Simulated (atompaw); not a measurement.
# PBE PAW (atompaw) dataset for americium, non-relativistic all-electron reference.

americium (Am), PAW, made with atompaw 4.2.0.5 (PBE, non-relativistic). Core [Xe] 4f14 5d10, reference 5f7 6s2 6p6 6d0 7s1.5 7p0.5. Waves: 6s (bound): rc 2.25 bohr; 7s (bound): rc 2.90 bohr; 6p (bound): rc 2.50 bohr; 7p (bound): rc 2.90 bohr; 6d (bound, empty): rc 0.90 bohr; 6d channel at 2.35 Ry: rc 0.90 bohr; 5f (bound): rc 2.90 bohr; 5f channel at 0.15 Ry: rc 1.10 bohr. Local part: bessel scheme, radius 2.10 bohr. Core correction: smooth core density matched at 2.40 bohr. Augmentation charge: besselshape compensation charge, radius 2.55 bohr; PAW radius 2.90 bohr; waves and projectors: custom rrkj vanderbiltortho.

All-electron outer shells of the reference configuration (PBE, non-relativistic, ld1.x):

```json
{"shell": "5p", "level (eV)": "-210.35", "outermost node (bohr)": "0.41", "outermost maximum (bohr)": "0.70"}
{"shell": "5d", "level (eV)": "-116.42", "outermost node (bohr)": "0.41", "outermost maximum (bohr)": "0.75"}
{"shell": "6s", "level (eV)": "-36.34", "outermost node (bohr)": "0.84", "outermost maximum (bohr)": "1.47"}
{"shell": "6p", "level (eV)": "-21.92", "outermost node (bohr)": "0.88", "outermost maximum (bohr)": "1.62"}
{"shell": "5f", "level (eV)": "-9.80", "outermost node (bohr)": "0.40", "outermost maximum (bohr)": "0.91"}
{"shell": "7s", "level (eV)": "-3.51", "outermost node (bohr)": "1.95", "outermost maximum (bohr)": "4.14"}
{"shell": "6d", "level (eV)": "-3.04", "outermost node (bohr)": "1.00", "outermost maximum (bohr)": "2.27"}
{"shell": "7p", "level (eV)": "-1.58", "outermost node (bohr)": "2.26", "outermost maximum (bohr)": "5.19"}
```

Problem. Does the generator finish with these settings?

Solution. No. atompaw 4.2.0.5 stopped with "atompaw: The overlap operator has at least one negative eigenvalue!": the overlap operator built from these waves and projectors is not positive definite. The 6d radius of 0.90 bohr lies inside the outermost node of the all-electron wave at 1.00 bohr.

Timing: the atompaw run behind this lasted 0.65 s of wall time on one thread (processor not recorded).
